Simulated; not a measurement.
Results of a calculation; reference values are marked as such.
All-electron atom: Si+ in [He] 2s2 2p5.5 3s2 3p1 3d0.5 (fractional occupations, a model configuration).

Level of theory: scalar-relativistic Kohn-Sham, LDA (Slater exchange, VWN5 correlation), spin-polarised, spherical densities, finite nucleus; open shells are filled with parallel spins first; Fermi nuclear charge, rms radius 3.1224 fm (a radial shooting solver on a logarithmic mesh with Libxc functionals).

Energy parts (hartree):
part                      energy
total                 -286.59836
kinetic                287.06358
electron-nucleus      -677.19303
Hartree                122.45230
exchange-correlation   -18.92122

Orbitals (lengths in bohr, moments of r in powers of bohr; <r^-3> diverges for s and p1/2; r(90%) holds 90 % of the orbital's charge):
| orbital | occ. | eigenvalue (hartree) | <r^-3> | <r^4> | r(90%) |
|---|---|---|---|---|---|
| 1s up | 1 | -66.34456 | - | 0.0007287 | 0.200 |
| 1s down | 1 | -66.30667 | - | 0.0007274 | 0.199 |
| 2s up | 1 | -5.89003 | - | 0.2610 | 0.884 |
| 2s down | 1 | -5.83067 | - | 0.2627 | 0.886 |
| 2p up | 3 | -4.32884 | 50.39 | 0.2640 | 0.879 |
| 2p down | 2.5 | -4.26240 | 50.10 | 0.2672 | 0.882 |
| 3s up | 1 | -0.82197 | - | 30.62 | 2.92 |
| 3s down | 1 | -0.77078 | - | 31.84 | 2.94 |
| 3p up | 1 | -0.53015 | 3.921 | 60.70 | 3.46 |
| 3p down | 0 | -0.48158 | 3.835 | 66.89 | 3.54 |
| 3d up | 0.5 | -0.18423 | 0.1181 | 457.3 | 5.76 |
| 3d down | 0 | -0.15225 | 0.09579 | 735.7 | 6.50 |

The highest occupied level is 3d up at -5.013 eV. The configuration is held as typed, so some empty levels lie below it. Summed over all electrons, <r^2> = 25.03 bohr^2, which gives a Langevin (diamagnetic) susceptibility term of -19.8 x 10^-6 cm^3/mol. Spin moment in Bohr magnetons: 2. The electron density at the nucleus is 1903 e/bohr^3 (large components only). The spin density at the nucleus is -0.1656 e/bohr^3 (1s -0.5668, 2s 0.3646, 3s 0.0367). The density falls to 0.001 e/bohr^3 at r = 4.07 bohr.

Timing: the calculation behind this took 0.09 s on one thread of Arm Neoverse V2. The host was shared, so the time is rough.
